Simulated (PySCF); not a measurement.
## Calculated NMR data

[PySCF 2.14.0 with density-fitted response routines: PBE0/pcSseg-1 with gauge-including orbitals; coordinates at the GFN2-xTB level; no solvent; single conformer; relativity neglected; averaged over atoms made equivalent by symmetry, fast rotation or ring inversion]

Shifts are taken against calculated references (same method and geometry level): TMS for ¹H (31.72 ppm) and ¹³C (186.93 ppm). Splittings of carbon signals by F and P are missing where no couplings were computed. Where no couplings were computed, multiplicities follow the n + 1 count of equivalent neighbours, and m marks all less simple cases (inequivalent or close neighbours, rings, F or P nearby). Shifts are as computed. Against solution values, carbons near 30 ppm lie about +3 ppm off and those near 130 ppm about +5 ppm; carbons on Cl a further +6 ppm. Of 1211 compounds with measured shifts, 218 miss one by over three times the rms of a fit or turn the order of signals round; such compounds aren't used in these exercises. Carbons bonded to Cl come out too deshielded. OH and NH positions are gas-phase values without hydrogen bonding to other molecules.

Compound 1 (C5H13NOSi2). ¹H NMR (500 MHz, computed): δ 6.60 (m, 1H), 6.48 (m, 1H), 6.34 (m, 1H), 5.21 (d, 1H), 4.99 (br s, 1H), 4.95 (s, 3H), 4.71 (br s, 1H), 2.77 (s, 3H), 0.62 (br s, 1H). ¹³C{¹H} NMR (computed): δ 169.7 (C), 146.4 (CH), 146.0 (CH2), 106.6 (CH2), 30.7 (CH3). Structure: SMILES C=C[Si@H](NC)C(=C)O[SiH3].

Compound 2 (C5H8ClFO). ¹H NMR (500 MHz, computed): δ 5.03 (m, 1H), 4.02 (m, 1H), 3.90 (m, 1H), 3.89 (m, 1H), 3.86 (m, 1H), 3.72 (m, 1H), 1.87 (m, 1H), 1.71 (m, 1H). ¹³C{¹H} NMR (computed): δ 91.6, 71.3, 64.9, 62.6, 37.1. Structure: `C1C[C@@H](F)[C@@H](Cl)CO1`.

Two timed runs behind this (PBE0/pcSseg-1 NMR shielding; inputs of 16 to 22 atoms) took 56 s of wall time each, on one thread of Arm Neoverse V1 (where recorded). Some hosts were shared with other jobs.
